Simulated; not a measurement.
Consider the ligand exchange at a Zn–N bond: `C[NH][ZnH]` + `[OH][GeH3]` → `[ZnH][O][GeH3]` + CH₃NH₂.

Calculated with an electronic-structure code (gas phase, PBE0-D4/def2-TZVP geometries, no zero-point term in ΔE). CCSD(T)/CBS is the MP2 limit (def2-TZVPP, def2-QZVPP) plus CCSD(T) − MP2 in def2-TZVPP, frozen cores. DFT in def2-TZVPP. For Ge outer-core shells are correlated without core-valence functions, which leaves a few kJ/mol of doubt a bond. Scalar relativity is left out up to krypton.

Is it downhill or uphill in electronic energy at CCSD(T)/CBS, and by how much? (Estimate.)

Computed: Downhill: ΔE = -52.6 kJ/mol.

What do these levels give: revPBE-D4, r2SCANh-D4, revPBE, BLYP, r2SCANh, SCS-MP2/def2-TZVPP? (Best estimate.)

The program gave: revPBE-D4 -43.4, r2SCANh-D4 -50.5, revPBE -45.7, BLYP -48.7, r2SCANh -50.6, SCS-MP2/def2-TZVPP -54.1 kJ/mol.

Largest T1 diagnostic among the species: 0.016.

From BLYP to BHLYP (50 % exact exchange), in def2-TZVPP and without D4, ΔE moves by −6.0 kJ/mol. In def2-TZVPP, CCSD(T) changes the Hartree–Fock value by +11.5 kJ/mol (the triples alone add +1.1 kJ/mol) and MP2 by +12.6 kJ/mol.

Wall times of runs on species here (6 to 8 atoms): revPBE-D4/def2-TZVPP single point (4 runs), 0.35 to 1.6 s each; PBE0-D4/def2-TZVP vibrational analysis (4 runs), 11 to 86 s each. They ran on 2 to 4 threads of various Intel Xeon processors (where recorded). Some hosts were shared, so the times are rough. The program was a development build.
